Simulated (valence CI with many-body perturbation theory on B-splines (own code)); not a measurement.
**Fr⁵⁴⁺: calculated level list**

Level of theory: configuration interaction combined with many-body perturbation theory (CI+MBPT): five valence electrons over a frozen Dirac-Fock core [Ar] 3d10, radial functions for each j: 11 s, 11 p, 10 d, 8 f, 5 g, 2 h, with the one-electron correlation potential Σ1 (screened to all orders), the two-electron term Σ2, the three-electron term Σ3, Breit, model QED; selected single and double excitations, second order for the rest, scaled by the run's own slope (own B-spline code, finite nucleus).

No measured spectrum was set against this ion. As an estimate, large intervals hold to a few tenths of a per cent, small ones and those within an open d or f shell to about a per cent. Among the levels kept, up to 2100 cm⁻¹ of a level comes from second order outside the variational space, and about a tenth of that is noise between levels of different J, which matters for small intervals.

Levels 91 to 135 of 171, with energies above the lowest level, (4s^2 4p1/2^2 4p3/2) J=3/2. "Leading %" is the weight of the configuration and term that name the level; weights of strongly mixed levels are sums over their largest components and can fall short, so below about 35 % the name and the second component can differ from the true leading terms, or belong to a minority configuration. In the jj column 3d3/2^4 stands for four electrons in 3d with j = 3/2.

```csv
No.,Configuration,Term,J,E (× 10³ cm⁻¹),Leading %,g,Leading jj
91,4s4p²4d²,⁴F,3/2,6096.1,43,0.462,4s 4p1/2^2 4d3/2^2 (97 %)
92,4s4p²4d²,⁴F,5/2,6149.8,24,1.064,4s 4p1/2^2 4d3/2^2 (95 %)
93,4s4p³4d,⁶D°,3/2,6193.7,34,1.290,4s 4p1/2 4p3/2^2 4d3/2 (89 %)
94,4s4p³4d,⁶D°,1/2,6196.5,45,2.126,4s 4p1/2 4p3/2^2 4d3/2 (96 %)
95,4s4p³4d,⁴F°,5/2,6210.0,36,1.228,4s 4p1/2 4p3/2^2 4d3/2 (93 %)
96,4s4p²4d²,⁴P,1/2,6222.8,45,2.325,4s 4p1/2^2 4d3/2^2 (95 %)
97,4s4p³4d,⁴G°,7/2,6272.6,31,1.194,4s 4p1/2 4p3/2^2 4d3/2 (92 %)
98,4s4p³4d,²G°,9/2,6349.8,42,1.158,4s 4p1/2 4p3/2^2 4d3/2 (94 %)
99,4s4p³4d,⁴F°,3/2,6371.3,50,0.733,4s 4p1/2 4p3/2^2 4d3/2 (93 %)
100,4s4p³4d,⁴P°,5/2,6418.3,30,1.354,4s 4p1/2 4p3/2^2 4d3/2 (91 %)
101,4s4p³4d,⁴D°,1/2,6428.4,66,0.558,4s 4p1/2 4p3/2^2 4d3/2 (88 %)
102,4s4p³4d,⁴D°,7/2,6434.0,34,1.235,4s 4p1/2 4p3/2^2 4d3/2 (87 %)
103,4s4p³4d,⁴P°,3/2,6444.7,33,1.506,4s 4p1/2 4p3/2^2 4d3/2 (94 %)
104,4s4p³4d,⁴F°,3/2,6479.7,31,0.896,4s 4p1/2 4p3/2^2 4d3/2 (95 %)
105,4s4p³4d,²F°,5/2,6485.3,26,1.065,4s 4p1/2 4p3/2^2 4d3/2 (94 %)
106,4s4p³4d,²F°,5/2,6499.5,30,1.009,4s 4p1/2 4p3/2^2 4d3/2 (94 %)
107,4s4p³4d,²G°,7/2,6503.7,58,1.047,4s 4p1/2 4p3/2^2 4d3/2 (91 %)
108,4s4p²4d²,⁴F,7/2,6523.2,25,1.205,4s 4p1/2^2 4d3/2 4d5/2 (88 %)
109,4s4p²4d²,⁴F,5/2,6543.2,19,1.216,4s 4p1/2^2 4d3/2 4d5/2 (90 %)
110,4s4p³4d,⁶D°,9/2,6565.4,45,1.367,4s 4p1/2 4p3/2^2 4d5/2 (97 %)
111,4s4p²4d²,⁴P,3/2,6569.7,27,1.558,4s 4p1/2^2 4d3/2 4d5/2 (95 %)
112,4s4p²4d²,²G,9/2,6570.0,18,1.168,4s 4p1/2^2 4d3/2 4d5/2 (77 %)
113,4s4p³4d,²P°,1/2,6588.3,45,0.923,4s 4p1/2 4p3/2^2 4d3/2 (89 %)
114,4s4p³4d,⁴D°,7/2,6593.0,48,1.350,4s 4p1/2 4p3/2^2 4d5/2 (90 %)
115,4s4p³4d,²P°,3/2,6601.3,28,1.296,4s 4p1/2 4p3/2^2 4d3/2 (86 %)
116,4s4p²4d²,⁴H,7/2,6618.1,20,0.940,4s 4p1/2^2 4d3/2 4d5/2 (80 %)
117,4s4p³4d,²F°,5/2,6635.3,32,1.044,4s 4p1/2 4p3/2^2 4d3/2 (85 %)
118,4s4p²4d²,²F,5/2,6638.6,25,1.068,4s 4p1/2^2 4d3/2 4d5/2 (91 %)
119,4s4p³4d,²P°,1/2,6642.6,36,0.789,4s 4p1/2 4p3/2^2 4d3/2 (87 %)
120,4s4p²4d²,⁴F,3/2,6648.3,19,1.048,4s 4p1/2^2 4d3/2 4d5/2 (80 %)
121,4s4p³4d,²D°,3/2,6656.3,24,1.095,4s 4p1/2 4p3/2^2 4d3/2 (80 %)
122,4s4p³4d,⁴G°,11/2,6673.7,97,1.263,4s 4p1/2 4p3/2^2 4d5/2 (97 %)
123,4s4p³4d,⁴F°,9/2,6685.7,58,1.248,4s 4p1/2 4p3/2^2 4d5/2 (94 %)
124,4s4p²4d²,²P,1/2,6697.1,34,1.218,4s 4p1/2^2 4d3/2 4d5/2 (93 %)
125,4s4p³4d,⁴D°,1/2,6701.9,31,1.191,4s 4p1/2 4p3/2^2 4d5/2 (89 %)
126,4s4p³4f,⁴F,7/2,6719.3,26,1.144,4s 4p1/2^2 4p3/2 4f5/2 (86 %)
127,4s4p⁴,⁴P,1/2,6726.3,36,1.871,4s 4p3/2^4 (96 %)
128,4s4p³4f,⁴F,5/2,6727.1,26,1.058,4s 4p1/2^2 4p3/2 4f5/2 (89 %)
129,4s4p³4f,⁴D,3/2,6748.3,31,0.983,4s 4p1/2^2 4p3/2 4f5/2 (86 %)
130,4s4p³4f,⁴D,1/2,6751.7,56,-0.066,4s 4p1/2^2 4p3/2 4f5/2 (97 %)
131,4s4p³4d,⁴D°,5/2,6752.1,40,1.339,4s 4p1/2 4p3/2^2 4d5/2 (93 %)
132,4s4p³4f,⁴F,9/2,6774.9,24,1.240,4s 4p1/2^2 4p3/2 4f5/2 (49 %)
133,4s4p³4d,²D°,3/2,6785.1,29,1.209,4s 4p1/2 4p3/2^2 4d5/2 (94 %)
134,4s4p³4d,²P°,1/2,6789.3,43,1.364,4s 4p1/2 4p3/2^2 4d5/2 (81 %)
135,4s4p³4d,²F°,7/2,6802.0,48,1.135,4s 4p1/2 4p3/2^2 4d5/2 (92 %)
```

Where two levels of one J and parity lie close, their mixing, g and order are uncertain.

Cost: the calculation behind this took 3.7 min of wall time on one thread of Intel Xeon 6975P-C (Granite Rapids). The host was shared, so the time is rough.
